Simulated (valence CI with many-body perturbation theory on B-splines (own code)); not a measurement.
E1 line list for Ra LVI

Computed by relativistic CI+MBPT: five valence electrons over a frozen Dirac-Fock core [Ar] 3d10, a basis of 11 s, 11 p, 10 d, 8 f, 5 g, 2 h functions for each j, with the one-electron correlation potential Σ1 (screened to all orders), the two-electron term Σ2, the three-electron term Σ3, Breit, model QED; selected single and double excitations, second order for the rest, scaled by the run's own slope (own B-spline code, finite nucleus).

The last digits are not significant, and no measured levels were compared; by estimate large intervals hold to a few tenths of a per cent, small ones and those within an open d or f shell to about a per cent. Among the levels kept, up to 2100 cm⁻¹ of a level comes from second order outside the variational space, and about a tenth of that is noise between levels of different J, which matters for small intervals.

Lines 51 to 100 of 578 in falling wavelength, among levels below 7507.8 × 10³ cm⁻¹, chosen from the strongest by gf and those to the six lowest levels. Wavelengths and rates use the calculated energies. Electric multipoles are in the length gauge, E1 and E2 with the static RPA response of the core. Weak lines are less certain than strong ones. Lines between different terms over intervals too small for the method are left out, as are lines whose strength nearly cancels. Where a level lies close to another of its J and parity, the split of strength between their lines is uncertain. The highest levels of a list are the least certain.

Levels are named by their leading jj configuration (3d3/2^4 stands for four electrons in 3d with j = 3/2), which in mixed levels can hold well under half, so a name can repeat and another be missing. Letters in brackets count levels of one name in rising energy.

| λ vac (Å) | Upper | Lower | A (s⁻¹) | S (a.u.) with core polarisation | S without |
| --- | --- | --- | --- | --- | --- |
| 89.42 | (4s 4p1/2^2 4d3/2^2) J=5/2 | (4s^2 4p1/2 4d3/2^2) J=5/2 | 2.91e+10 | 6.16e-02 | 6.50e-02 |
| 89.01 | (4s 4p1/2 4p3/2^2 4d5/2) J=5/2 [e] | (4s^2 4p3/2^2 4d5/2) J=3/2 | 1.45e+10 | 3.02e-02 | 3.19e-02 |
| 88.81 | (4s 4p1/2 4p3/2^2 4d5/2) J=3/2 [a] | (4s^2 4p3/2^2 4d5/2) J=1/2 | 2.21e+10 | 3.05e-02 | 3.22e-02 |
| 88.58 | (4s 4p1/2^2 4p3/2 4d5/2) J=3/2 [b] | (4s^2 4p1/2 4p3/2 4d5/2) J=1/2 | 2.42e+10 | 3.32e-02 | 3.50e-02 |
| 88.45 | (4s 4p1/2^2 4p3/2 4f7/2) J=7/2 [a] | (4s^2 4p1/2 4p3/2 4f7/2) J=7/2 [a] | 1.10e+10 | 3.00e-02 | 3.16e-02 |
| 88.26 | (4s 4p1/2^2 4p3/2 4f5/2) J=5/2 [b] | (4s^2 4p1/2 4p3/2 4f5/2) J=5/2 [c] | 1.57e+10 | 3.19e-02 | 3.37e-02 |
| 88.21 | (4s 4p1/2 4p3/2^2 4d5/2) J=7/2 [d] | (4s^2 4p3/2^2 4d5/2) J=5/2 [a] | 1.98e+10 | 5.38e-02 | 5.68e-02 |
| 88.06 | (4s 4p1/2^2 4p3/2^2) J=1/2 | (4s^2 4p1/2 4p3/2^2) J=1/2 | 5.29e+10 | 3.56e-02 | 3.76e-02 |
| 87.62 | (4s 4p1/2^2 4p3/2 4f7/2) J=7/2 [a] | (4s^2 4p1/2 4p3/2 4f5/2) J=9/2 | 1.33e+10 | 3.53e-02 | 3.72e-02 |
| 87.53 | (4s 4p1/2^2 4d5/2^2) J=3/2 | (4s^2 4p1/2 4d5/2^2) J=5/2 | 4.84e+10 | 6.41e-02 | 6.76e-02 |
| 87.48 | (4s 4p1/2 4p3/2^2 4d3/2) J=7/2 [c] | (4s^2 4p3/2^2 4d3/2) J=7/2 | 2.99e+10 | 7.89e-02 | 8.34e-02 |
| 87.38 | (4s 4p1/2^2 4p3/2 4d5/2) J=3/2 [b] | (4s^2 4p1/2 4p3/2 4d5/2) J=3/2 [b] | 3.18e+10 | 4.19e-02 | 4.42e-02 |
| 86.86 | (4s 4p1/2^2 4p3/2 4d5/2) J=3/2 [a] | (4s^2 4p1/2 4p3/2 4d5/2) J=5/2 [a] | 3.90e+10 | 5.04e-02 | 5.32e-02 |
| 86.73 | (4s 4p1/2 4p3/2^2 4d5/2) J=5/2 [d] | (4s^2 4p3/2^2 4d5/2) J=5/2 [a] | 2.30e+10 | 4.44e-02 | 4.68e-02 |
| 86.44 | (4s 4p1/2^2 4d3/2 4d5/2) J=7/2 [b] | (4s^2 4p1/2 4d3/2 4d5/2) J=9/2 | 4.23e+10 | 1.08e-01 | 1.14e-01 |
| 86.20 | (4s 4p1/2^2 4p3/2 4f7/2) J=5/2 [b] | (4s^2 4p1/2 4p3/2 4f7/2) J=3/2 | 3.20e+10 | 6.06e-02 | 6.39e-02 |
| 86.04 | (4s 4p1/2^2 4d5/2^2) J=7/2 | (4s^2 4p1/2 4d5/2^2) J=7/2 | 1.71e+10 | 4.31e-02 | 4.55e-02 |
| 85.93 | (4s 4p1/2^2 4d5/2^2) J=7/2 | (4s^2 4p1/2 4d5/2^2) J=9/2 | 5.00e+10 | 1.25e-01 | 1.32e-01 |
| 85.88 | (4s 4p1/2^2 4p3/2 4f7/2) J=5/2 [b] | (4s^2 4p1/2 4p3/2 4f7/2) J=5/2 [b] | 2.82e+10 | 5.29e-02 | 5.58e-02 |
| 85.66 | (4s 4p1/2 4p3/2^2 4d5/2) J=3/2 [d] | (4s^2 4p3/2^2 4d5/2) J=3/2 | 3.06e+10 | 3.80e-02 | 4.01e-02 |
| 85.62 | (4s 4p1/2^2 4p3/2 4f5/2) J=3/2 [b] | (4s^2 4p1/2 4p3/2 4f5/2) J=3/2 [b] | 2.19e+10 | 2.71e-02 | 2.86e-02 |
| 85.59 | (4s 4p1/2^2 4p3/2 4d5/2) J=7/2 [a] | (4s^2 4p1/2 4p3/2 4d5/2) J=9/2 | 1.67e+10 | 4.13e-02 | 4.36e-02 |
| 84.56 | (4s 4p1/2 4p3/2^2 4d5/2) J=3/2 [c] | (4s^2 4p3/2^2 4d5/2) J=5/2 [a] | 3.22e+10 | 3.85e-02 | 4.06e-02 |
| 84.47 | (4s 4p1/2 4p3/2^2 4d5/2) J=5/2 [f] | (4s^2 4p3/2^2 4d5/2) J=5/2 [b] | 2.74e+10 | 4.88e-02 | 5.16e-02 |
| 84.34 | (4s 4p1/2^2 4p3/2 4f7/2) J=7/2 [b] | (4s^2 4p1/2 4p3/2 4f7/2) J=9/2 [b] | 3.58e+10 | 8.48e-02 | 8.94e-02 |
| 83.63 | (4s 4p1/2^2 4p3/2 4d5/2) J=5/2 [b] | (4s^2 4p1/2 4p3/2 4d5/2) J=7/2 [b] | 5.42e+10 | 9.38e-02 | 9.90e-02 |
| 83.43 | (4s 4p1/2^2 4p3/2 4f7/2) J=9/2 [b] | (4s^2 4p1/2 4p3/2 4f7/2) J=11/2 | 5.18e+10 | 1.48e-01 | 1.56e-01 |
| 83.41 | (4s 4p1/2 4p3/2^2 4d5/2) J=7/2 [b] | (4s^2 4p3/2^2 4d5/2) J=7/2 | 2.32e+10 | 5.31e-02 | 5.61e-02 |
| 83.21 | (4s 4p1/2 4p3/2^2 4d5/2) J=3/2 [e] | (4s^2 4p3/2^2 4d5/2) J=5/2 [b] | 3.31e+10 | 3.77e-02 | 3.97e-02 |
| 82.91 | (4s 4p1/2^2 4p3/2 4d5/2) J=5/2 [b] | (4s^2 4p1/2 4p3/2 4d5/2) J=5/2 [b] | 1.90e+10 | 3.21e-02 | 3.38e-02 |
| 82.78 | (4s 4p1/2^2 4d3/2 4d5/2) J=5/2 [b] | (4s^2 4p1/2 4d3/2 4d5/2) J=7/2 [a] | 2.78e+10 | 4.67e-02 | 4.93e-02 |
| 82.78 | (4s 4p1/2 4p3/2^2 4d5/2) J=5/2 [b] | (4s^2 4p3/2^2 4d5/2) J=7/2 | 2.44e+10 | 4.09e-02 | 4.32e-02 |
| 82.57 | (4s 4p1/2^2 4p3/2 4f7/2) J=7/2 [b] | (4s^2 4p1/2 4p3/2 4f7/2) J=5/2 [a] | 1.45e+10 | 3.22e-02 | 3.39e-02 |
| 82.32 | (4s 4p1/2^2 4p3/2 4f5/2) J=7/2 [b] | (4s^2 4p1/2 4p3/2 4f5/2) J=9/2 | 3.84e+10 | 8.45e-02 | 8.90e-02 |
| 81.79 | (4s 4p1/2 4p3/2^3) J=1/2 | (4s^2 4p3/2^3) J=3/2 | 5.01e+10 | 2.70e-02 | 2.85e-02 |
| 81.76 | (4s 4p1/2^2 4p3/2^2) J=3/2 | (4s^2 4p1/2 4p3/2^2) J=5/2 | 6.32e+10 | 6.82e-02 | 7.19e-02 |
| 81.75 | (4s 4p1/2^2 4p3/2 4f5/2) J=5/2 [b] | (4s^2 4p1/2 4p3/2 4f5/2) J=7/2 [a] | 2.49e+10 | 4.03e-02 | 4.25e-02 |
| 81.52 | (4p1/2^2 4p3/2^3) J=3/2 | (4s 4p1/2 4p3/2^3) J=5/2 | 6.44e+10 | 6.89e-02 | 7.27e-02 |
| 81.08 | (4s 4p1/2 4p3/2^3) J=3/2 [b] | (4s^2 4p3/2^3) J=3/2 | 3.58e+10 | 3.77e-02 | 3.98e-02 |
| 80.71 | (4s 4p1/2^2 4p3/2 4d3/2) J=3/2 [b] | (4s^2 4p1/2 4p3/2 4d3/2) J=5/2 [a] | 3.31e+10 | 3.43e-02 | 3.62e-02 |
| 80.67 | (4s 4p1/2^2 4p3/2 4d5/2) J=7/2 [b] | (4s^2 4p1/2 4p3/2 4d5/2) J=9/2 | 4.30e+10 | 8.90e-02 | 9.39e-02 |
| 80.58 | (4s 4p1/2^2 4p3/2 4f7/2) J=9/2 [b] | (4s^2 4p1/2 4p3/2 4f7/2) J=9/2 [a] | 1.82e+10 | 4.70e-02 | 4.96e-02 |
| 80.41 | (4s 4p1/2 4p3/2^2 4d5/2) J=7/2 [c] | (4s^2 4p3/2^2 4d5/2) J=9/2 | 4.09e+10 | 8.40e-02 | 8.86e-02 |
| 80.15 | (4s 4p1/2^2 4p3/2 4d3/2) J=5/2 [b] | (4s^2 4p1/2 4p3/2 4d3/2) J=7/2 | 6.08e+10 | 9.27e-02 | 9.77e-02 |
| 79.36 | (4s 4p1/2 4p3/2^2 4d5/2) J=9/2 [c] | (4s^2 4p3/2^2 4d5/2) J=9/2 | 3.70e+10 | 9.13e-02 | 9.63e-02 |
| 79.21 | (4s 4p1/2^2 4p3/2^2) J=1/2 | (4s^2 4p1/2 4p3/2^2) J=3/2 | 2.20e+08 | 1.08e-04 | 1.13e-04 |
| 78.26 | (4s 4p1/2 4p3/2^2 4d3/2) J=5/2 [e] | (4s^2 4p3/2^2 4d3/2) J=7/2 | 4.93e+10 | 7.00e-02 | 7.39e-02 |
| 78.22 | (4s 4p1/2^2 4p3/2^2) J=3/2 | (4s^2 4p1/2 4p3/2^2) J=3/2 | 2.09e+10 | 1.97e-02 | 2.08e-02 |
| 76.74 | (4s 4p1/2^2 4p3/2 4d5/2) J=7/2 [b] | (4s^2 4p1/2 4p3/2 4d5/2) J=7/2 [a] | 1.95e+10 | 3.48e-02 | 3.67e-02 |
| 76.32 | (4s 4p1/2 4p3/2^2 4d3/2) J=3/2 [f] | (4s^2 4p3/2^2 4d3/2) J=5/2 | 3.69e+10 | 3.24e-02 | 3.41e-02 |

Timing: a run of the calculation behind this took 5.4 min (wall time) on one thread of Arm Neoverse V1. The host was shared, so the time is rough.
